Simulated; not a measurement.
Relaxation of C2H10OSi2 (intended: SMILES OCC([SiH3])[SiH3]; bond C2-H7 stretched by 1.4 A). Method: PBE0/def2-TZVP, restricted as run.

Input:
```yaml
crystal:
  periodic: [false, false, false]
  atoms:
    - { symbol: O, position_ang: [1.4808, -1.171, 1.4361] }
    - { symbol: C, position_ang: [0.339, -0.3764, 1.2669] }
    - { symbol: C, position_ang: [-0.1977, -0.5268, -0.1592] }
    - { symbol: Si, position_ang: [1.0239, 0.1308, -1.4243] }
    - { symbol: Si, position_ang: [-1.8152, 0.4011, -0.3541] }
    - { symbol: H, position_ang: [1.787, -1.0187, 2.3678] }
    - { symbol: H, position_ang: [0.896, 2.0308, 1.7314] }
    - { symbol: H, position_ang: [-0.4408, -0.7051, 1.9906] }
    - { symbol: H, position_ang: [-0.3865, -1.6002, -0.3728] }
    - { symbol: H, position_ang: [1.2777, 1.5566, -1.1685] }
    - { symbol: H, position_ang: [0.4684, -0.0341, -2.7758] }
    - { symbol: H, position_ang: [2.2864, -0.6162, -1.325] }
    - { symbol: H, position_ang: [-2.8, -0.1264, 0.6018] }
    - { symbol: H, position_ang: [-1.5966, 1.8316, -0.092] }
    - { symbol: H, position_ang: [-2.3223, 0.2239, -1.723] }
basis:
  gaussian: { orbitals: def2-TZVP }
hamiltonian:
  xc: pbe0
magnetization:
  spin_polarized: false
relax:
  f_tol: 0.004
  max_steps: 150
  escape_saddle: false
```

Output:

```
[...]
these checks for a lower state are left out or cut short: starts, cluster_reference, orbital_swaps, neighbouring_geometries, increment
integrals: 0.18 GiB planned
1487 factors; their error is unknown
mean field: 1.49 GiB planned
mean field -20029.53094467 eV, -736.0716857131 hartree, gradient 1.3e-5 eV, S^2 0.000000; 0 other end points of the search recorded, 0 dependent functions left out
the calculation of the forces begins
reference -20029.53098427 eV, -736.0716871682 hartree; 29, 29 occupied and 198, 198 virtual orbitals, 1487 factors
relax step  11: F+E_penalty+E_count = -20029.53094467 eV  Δ(F+E_penalty+E_count) = -7.686e-3 eV  max|allowed force component| = 4.452e-1 eV/Å  Δτ_max = 0.1675 Å  (29 SCF iters, accepted)
these checks for a lower state are left out or cut short: starts, cluster_reference, orbital_swaps, neighbouring_geometries, increment
integrals: 0.18 GiB planned
1487 factors; their error is unknown
mean field: 1.50 GiB planned
mean field -20029.53695338 eV, -736.0719065288 hartree, gradient 2.5e-5 eV, S^2 0.000000; 0 other end points of the search recorded, 0 dependent functions left out
the calculation of the forces begins
reference -20029.53699287 eV, -736.0719079803 hartree; 29, 29 occupied and 198, 198 virtual orbitals, 1487 factors
relax step  12: F+E_penalty+E_count = -20029.53695338 eV  Δ(F+E_penalty+E_count) = -6.009e-3 eV  max|allowed force component| = 3.003e-1 eV/Å  Δτ_max = 0.0312 Å  (30 SCF iters, accepted)
these checks for a lower state are left out or cut short: starts, cluster_reference, orbital_swaps, neighbouring_geometries, increment
integrals: 0.18 GiB planned
1487 factors; their error is unknown
mean field: 1.50 GiB planned
mean field evaluation 96: about -20029.4599 eV, gradient 2.3e0 eV
mean field -20029.54081396 eV, -736.0720484028 hartree, gradient 2.6e-5 eV, S^2 0.000000; 0 other end points of the search recorded, 0 dependent functions left out
the calculation of the forces begins
reference -20029.54085337 eV, -736.0720498509 hartree; 29, 29 occupied and 198, 198 virtual orbitals, 1487 factors
relax step  13: F+E_penalty+E_count = -20029.54081396 eV  Δ(F+E_penalty+E_count) = -3.861e-3 eV  max|allowed force component| = 1.470e-1 eV/Å  Δτ_max = 0.0484 Å  (30 SCF iters, accepted)
these checks for a lower state are left out or cut short: starts, cluster_reference, orbital_swaps, neighbouring_geometries, increment
integrals: 0.18 GiB planned
1487 factors; their error is unknown
mean field: 1.50 GiB planned
mean field -20029.54408366 eV, -736.0721685620 hartree, gradient 2.5e-5 eV, S^2 0.000000; 0 other end points of the search recorded, 0 dependent functions left out
the calculation of the forces begins
reference -20029.54412302 eV, -736.0721700084 hartree; 29, 29 occupied and 198, 198 virtual orbitals, 1487 factors
relax step  14: F+E_penalty+E_count = -20029.54408366 eV  Δ(F+E_penalty+E_count) = -3.270e-3 eV  max|allowed force component| = 5.949e-2 eV/Å  Δτ_max = 0.1033 Å  (28 SCF iters, accepted)
these checks for a lower state are left out or cut short: starts, cluster_reference, orbital_swaps, neighbouring_geometries, increment
integrals: 0.18 GiB planned
1487 factors; their error is unknown
mean field: 1.49 GiB planned
mean field -20029.54502745 eV, -736.0722032454 hartree, gradient 2.5e-5 eV, S^2 0.000000; 0 other end points of the search recorded, 0 dependent functions left out
the calculation of the forces begins
reference -20029.54506676 eV, -736.0722046903 hartree; 29, 29 occupied and 198, 198 virtual orbitals, 1487 factors
relax step  15: F+E_penalty+E_count = -20029.54502745 eV  Δ(F+E_penalty+E_count) = -9.438e-4 eV  max|allowed force component| = 2.593e-2 eV/Å  Δτ_max = 0.0244 Å  (30 SCF iters, accepted)
these checks for a lower state are left out or cut short: starts, cluster_reference, orbital_swaps, neighbouring_geometries, increment
integrals: 0.18 GiB planned
1487 factors; their error is unknown
mean field: 1.49 GiB planned
mean field -20029.54527806 eV, -736.0722124553 hartree, gradient 2.5e-5 eV, S^2 0.000000; 0 other end points of the search recorded, 0 dependent functions left out
the calculation of the forces begins
reference -20029.54531734 eV, -736.0722138989 hartree; 29, 29 occupied and 198, 198 virtual orbitals, 1487 factors
relax step  16: F+E_penalty+E_count = -20029.54527806 eV  Δ(F+E_penalty+E_count) = -2.506e-4 eV  max|allowed force component| = 2.787e-2 eV/Å  Δτ_max = 0.0170 Å  (30 SCF iters, accepted)
these checks for a lower state are left out or cut short: starts, cluster_reference, orbital_swaps, neighbouring_geometries, increment
integrals: 0.18 GiB planned
1487 factors; their error is unknown
mean field: 1.49 GiB planned
mean field evaluation 128: about -20029.5454 eV, gradient 5.6e-3 eV
mean field -20029.54536790 eV, -736.0722157569 hartree, gradient 2.5e-5 eV, S^2 0.000000; 0 other end points of the search recorded, 0 dependent functions left out
the calculation of the forces begins
reference -20029.54540719 eV, -736.0722172007 hartree; 29, 29 occupied and 198, 198 virtual orbitals, 1487 factors
relax step  17: F+E_penalty+E_count = -20029.54536790 eV  Δ(F+E_penalty+E_count) = -8.984e-5 eV  max|allowed force component| = 4.435e-3 eV/Å  Δτ_max = 0.0090 Å  (31 SCF iters, accepted)
these checks for a lower state are left out or cut short: starts, cluster_reference, orbital_swaps, neighbouring_geometries, increment
integrals: 0.18 GiB planned
1487 factors; their error is unknown
mean field: 1.49 GiB planned
mean field -20029.54538083 eV, -736.0722162320 hartree, gradient 2.5e-5 eV, S^2 0.000000; 0 other end points of the search recorded, 0 dependent functions left out
the calculation of the forces begins
reference -20029.54542012 eV, -736.0722176758 hartree; 29, 29 occupied and 198, 198 virtual orbitals, 1487 factors
relax step  18: F+E_penalty+E_count = -20029.54538083 eV  Δ(F+E_penalty+E_count) = -1.293e-5 eV  max|allowed force component| = 1.651e-3 eV/Å  Δτ_max = 0.0046 Å  (31 SCF iters, accepted)
these checks for a lower state are left out or cut short: starts, cluster_reference, orbital_swaps, neighbouring_geometries, increment
integrals: 0.18 GiB planned
1487 factors; their error is unknown
mean field: 1.49 GiB planned
mean field -20029.54538482 eV, -736.0722163786 hartree, gradient 2.5e-5 eV, S^2 0.000000; 0 other end points of the search recorded, 0 dependent functions left out
the calculation of the forces begins
reference -20029.54542411 eV, -736.0722178224 hartree; 29, 29 occupied and 198, 198 virtual orbitals, 1487 factors
relax step  19: F+E_penalty+E_count = -20029.54538482 eV  Δ(F+E_penalty+E_count) = -3.988e-6 eV  max|allowed force component| = 1.748e-3 eV/Å  Δτ_max = 0.0060 Å  (31 SCF iters, accepted)
integrals: 0.18 GiB planned
1487 factors; their error is unknown
mean field: 1.49 GiB planned
mean field evaluation 160: about -20029.5452 eV, gradient 4.1e-1 eV
mean field -20029.54538482 eV, -736.0722163786 hartree, gradient 2.5e-5 eV, S^2 0.000000; 1 other end points of the search recorded, 0 dependent functions left out
the calculation of the forces begins
reference -20029.54542411 eV, -736.0722178224 hartree; 29, 29 occupied and 198, 198 virtual orbitals, 1487 factors
Total energy: -20029.54542411 eV, -736.0722178224 hartree
Atom 0 at     1.606560    -0.820455     1.411526 Å, force     0.001015     0.000028     0.000042 eV/Å
Atom 1 at     0.311302    -0.252046     1.323459 Å, force    -0.001748    -0.000045    -0.000194 eV/Å
Atom 2 at    -0.193262    -0.437315    -0.096318 Å, force    -0.000930    -0.000365     0.001245 eV/Å
Atom 3 at     1.097035     0.144237    -1.347887 Å, force     0.000105     0.000714    -0.000617 eV/Å
Atom 4 at    -1.835346     0.427761    -0.387140 Å, force     0.000979     0.000529    -0.001192 eV/Å
Atom 5 at     1.978589    -0.619569     2.273884 Å, force    -0.000076    -0.000265    -0.000154 eV/Å
Atom 6 at     0.346560     0.819607     1.568641 Å, force     0.000266    -0.000580    -0.000092 eV/Å
Atom 7 at    -0.369143    -0.733396     2.039410 Å, force     0.000466     0.000091     0.000608 eV/Å
Atom 8 at    -0.363391    -1.506222    -0.280243 Å, force     0.000350    -0.000010     0.000493 eV/Å
Atom 9 at     1.680053     1.431777    -0.883931 Å, force    -0.000143    -0.000148     0.000170 eV/Å
Atom 10 at     0.426251     0.387829    -2.657113 Å, force     0.000114    -0.000048    -0.000645 eV/Å
Atom 11 at     2.178125    -0.847155    -1.569121 Å, force    -0.000208    -0.000008     0.000253 eV/Å
Atom 12 at    -2.784461     0.145503     0.726797 Å, force     0.000622    -0.000162    -0.000283 eV/Å
Atom 13 at    -1.640201     1.901915    -0.461777 Å, force    -0.000662     0.000046    -0.000072 eV/Å
Atom 14 at    -2.438570    -0.042572    -1.660287 Å, force    -0.000149     0.000224     0.000438 eV/Å
Dipole moment:    -0.041156     0.002108     0.395890 e Å
```

Vibrations at the relaxed geometry, end of the output:

```
Atom 8 at    -0.363391    -1.506222    -0.280243 Å, force     0.000389    -0.000011     0.000492 eV/Å
Atom 9 at     1.680052     1.431777    -0.883931 Å, force     0.000036    -0.000229     0.000025 eV/Å
Atom 10 at     0.426251     0.387829    -2.657113 Å, force     0.000149     0.000002    -0.000595 eV/Å
Atom 11 at     2.178125    -0.847155    -1.569121 Å, force    -0.000277    -0.000039     0.000248 eV/Å
Atom 12 at    -2.784461     0.145503     0.726797 Å, force     0.000615    -0.000133    -0.000291 eV/Å
Atom 13 at    -1.640201     1.901915    -0.461777 Å, force    -0.000748     0.000057    -0.000072 eV/Å
Atom 14 at    -2.438570    -0.042572    -1.660287 Å, force    -0.000138     0.000213     0.000457 eV/Å
Dipole moment:    -0.041158     0.002106     0.395887 e Å
Vibrations: 99.93 117.09 134.57 166.07 175.93 244.72 291.43 401.18 540.62 575.70 601.31 661.29 741.79 836.18 908.28 934.43 942.46 944.96 950.94 958.84 983.60 1043.57 1062.40 1101.20 1215.66 1256.63 1310.59 1438.79 1513.79 2202.96 2205.39 2215.38 2223.23 2236.38 2243.25 2987.95 3019.26 3050.15 3866.27 cm⁻¹, zero-point energy 3.000675 eV
```

Outcome: the intended bonds are there; minimum. Bonds are judged by distance (1.2 times the sum of covalent radii, 1.32 for bridging hydrogen, 1.5 where pieces are held stiffly; atoms across a flat four-ring of two O, N, S or halogen bridges, and doubly bridged s-block atoms, are not joined).
